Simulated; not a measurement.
All-electron atom: Md IV in [Rn] 5f12.

All-electron calculation, scalar-relativistic Kohn-Sham, SCAN, spin-polarised, spherical densities, finite nucleus; open shells are filled with parallel spins first (spin-orbit coupling, left out, can overturn this in heavy ions); meta-GGA in the generalised Kohn-Sham scheme; Fermi nuclear charge, rms radius 5.89 fm (estimated from 0.836 A^(1/3) + 0.57 fm). Program: a radial shooting solver on a logarithmic mesh with Libxc functionals.

Energy parts (Ry):
part                        energy
total                  -71223.8927
kinetic                 87518.7212
electron-nucleus      -183561.6604
Hartree                 25941.7082
exchange-correlation    -1122.6617

Orbitals (lengths in bohr, moments of r in powers of bohr):
1s down: occ. 1; eigenvalue (Ry) -10759.43; <r^2> 0.0001987
1s up: occ. 1; eigenvalue (Ry) -10759.43; <r^2> 0.0001987
2s up: occ. 1; eigenvalue (Ry) -2092.496; <r^2> 0.002928
2s down: occ. 1; eigenvalue (Ry) -2092.494; <r^2> 0.002928
2p up: occ. 3; eigenvalue (Ry) -1674.040; <r^2> 0.002774
2p down: occ. 3; eigenvalue (Ry) -1674.038; <r^2> 0.002774
3s up: occ. 1; eigenvalue (Ry) -546.4990; <r^2> 0.01880
3s down: occ. 1; eigenvalue (Ry) -546.4798; <r^2> 0.01880
3p up: occ. 3; eigenvalue (Ry) -432.4230; <r^2> 0.02104
3p down: occ. 3; eigenvalue (Ry) -432.4003; <r^2> 0.02104
3d up: occ. 5; eigenvalue (Ry) -347.1709; <r^2> 0.01772
3d down: occ. 5; eigenvalue (Ry) -347.1498; <r^2> 0.01772
4s up: occ. 1; eigenvalue (Ry) -148.7453; <r^2> 0.08509
4s down: occ. 1; eigenvalue (Ry) -148.7294; <r^2> 0.08510
4p up: occ. 3; eigenvalue (Ry) -111.5406; <r^2> 0.1021
4p down: occ. 3; eigenvalue (Ry) -111.5271; <r^2> 0.1021
4d up: occ. 5; eigenvalue (Ry) -78.89782; <r^2> 0.1105
4d down: occ. 5; eigenvalue (Ry) -78.88114; <r^2> 0.1105
4f up: occ. 7; eigenvalue (Ry) -46.20356; <r^2> 0.1041
4f down: occ. 7; eigenvalue (Ry) -46.17623; <r^2> 0.1041
5s up: occ. 1; eigenvalue (Ry) -36.09775; <r^2> 0.3465
5s down: occ. 1; eigenvalue (Ry) -36.00772; <r^2> 0.3459
5p up: occ. 3; eigenvalue (Ry) -24.18431; <r^2> 0.4467
5p down: occ. 3; eigenvalue (Ry) -24.06995; <r^2> 0.4463
5d up: occ. 5; eigenvalue (Ry) -12.91999; <r^2> 0.5983
5d down: occ. 5; eigenvalue (Ry) -12.80009; <r^2> 0.5992
6s up: occ. 1; eigenvalue (Ry) -6.73679; <r^2> 1.669
6s down: occ. 1; eigenvalue (Ry) -6.68644; <r^2> 1.672
6p up: occ. 3; eigenvalue (Ry) -4.00105; <r^2> 2.627
6p down: occ. 3; eigenvalue (Ry) -3.95548; <r^2> 2.643
5f up: occ. 7; eigenvalue (Ry) -2.68550; <r^2> 1.274
5f down: occ. 5; eigenvalue (Ry) -2.58856; <r^2> 1.299

The highest occupied level is 5f down at -35.219 eV. The electron density at the nucleus is 1.495e+07 e/bohr^3 (large components only). The spin density at the nucleus is -36.56 e/bohr^3 (1s 0.02, 2s -2.94, 3s -12.58, 4s 13.40, 5s -56.92, 6s 22.45). Summed over all electrons, <r^2> = 47.63 bohr^2, which gives a Langevin (diamagnetic) susceptibility term of -37.7 x 10^-6 cm^3/mol. For comparison, the ionisation energy in NIST's Atomic Spectra Database is 40.0 eV (semi-empirical). In exact Kohn-Sham theory the highest level is minus the ionisation energy, but local and semilocal functionals leave it too shallow, through self-interaction and a potential that decays too fast; potentials with the right tail come closer. Spin moment in Bohr magnetons: 2.

Run on one thread of a shared host, so times are rough (Intel(R) Xeon(R) Platinum 8559C): 0.32 s of CPU time, 0.32 s wall, 13 iterations on 2259 mesh points.
